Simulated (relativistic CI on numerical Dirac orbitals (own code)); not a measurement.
Cm³⁶⁺: sensitivity of the levels to the model

Base calculation: Dirac-Coulomb-Breit CI, separate exchange-only KLI orbitals for each configuration, QED by a radiative potential, unscaled Slater integrals.

Configuration list (outside the closed core [Ar] 3d10 4s2): 4p6 4d10 4f14, 4p6 4d10 4f13 5s, 4p6 4d10 4f12 5s2, 4p6 4d10 4f13 5p, 4p6 4d10 4f12 5s 5p, 4p6 4d10 4f13 5d, 4p6 4d10 4f12 5p2, 4p6 4d10 4f12 5s 5d, 4p6 4d9 4f14 5s, 4p6 4d9 4f13 5s2, 4p6 4d10 4f12 5p 5d, 4p6 4d10 4f13 5f, 4p6 4d9 4f13 5s 5p, 4p6 4d9 4f14 5p, 4p6 4d10 4f13 6s, 4p6 4d10 4f12 5d2, 4p6 4d10 4f13 5g, 4p6 4d9 4f13 5p2, 4p6 4d10 4f13 6p, 4p6 4d9 4f13 5s 5d, 4p6 4d8 4f14 5s2, 4p6 4d10 4f13 6d, 4p5 4d10 4f13 5s2, 4p6 4d9 4f14 5d, 4p6 4d9 4f13 5p 5d, 4p6 4d10 4f13 6f, 4p6 4d8 4f14 5s 5p, 4p5 4d10 4f14 5s, 4p5 4d10 4f13 5s 5p, 4p6 4d10 4f13 7s, 4p6 4d10 4f13 7p, 4p6 4d9 4f14 5f, 4p6 4d9 4f13 5d2, 4p6 4d8 4f14 5p2, 4p5 4d10 4f13 5p2, 4p6 4d8 4f14 5s 5d. Levels of other configurations are missing.

Variants: (1) Breit term removed. Shifts of the energy above 4p6 4d10 4f14 1S_0, in eV, for the lowest level and the first level of each name with at least 55 % of one term (blank where a level changes its place among those of its configuration and J or its character, or is not in the variant):

| Level | Base | Δ(1) |
| --- | --- | --- |
| 4p6 4d10 4f14 1S_0 | 0.000 | 0.000 |
| 4p6 4d10 4f13 5s 3F°_4 | 207.468 | -1.096 |
| 4p6 4d10 4f13 5s 3F°_2 | 222.450 | -0.672 |
| 4p6 4d10 4f13 5p 3D_3 | 284.886 | -1.933 |
| 4p6 4d10 4f13 5p 3G_3 | 300.016 | -1.427 |
| 4p6 4d10 4f13 5p 3G_5 | 384.816 | -0.865 |
| 4p6 4d10 4f13 5p 3F_4 | 388.331 | -0.901 |
| 4p6 4d10 4f13 5p 3D_1 | 398.138 | -0.490 |
| 4p6 4d10 4f12 5s2 3H_6 | 424.317 | -2.189 |
| 4p6 4d10 4f12 5s2 3F_4 | 425.948 | -2.387 |
| 4p6 4d10 4f12 5s2 3H_5 | 438.668 | -1.788 |
| 4p6 4d10 4f12 5s2 3F_3 | 441.172 | -1.965 |
| 4p6 4d10 4f12 5s2 3P_0 | 441.523 | -2.692 |
| 4p6 4d10 4f12 5s2 3P_2 | 446.555 | -1.997 |
| 4p6 4d10 4f12 5s2 1I_6 | 448.315 | -1.616 |
| 4p6 4d10 4f12 5s2 3P_1 | 450.290 | -2.198 |
| 4p6 4d10 4f12 5s2 3H_4 | 454.678 | -1.335 |
| 4p6 4d10 4f12 5s2 1S_0 | 473.339 | -1.819 |
| 4p6 4d10 4f13 5d 3P°_2 | 503.110 | -0.661 |

At this charge energies of transitions that change n are usually good to better than 1 %, and those within a shell (Δn = 0) to a few per cent.

Ionisation energy from the two ground configurations alone: base 1585.99 eV. The NIST ASD value (theoretical) is 1480 eV. The gap of more than 2 % comes from missing correlation, or from a tabulated value that is itself an estimate.

LS names give the leading component of a level, which can be under half, so a name can repeat, a term be missing and a line seem to break the LS rules.

Of two timed runs behind this, the shorter needed 8.8 s of wall time and the longer 12 s, on one thread (processor not recorded).
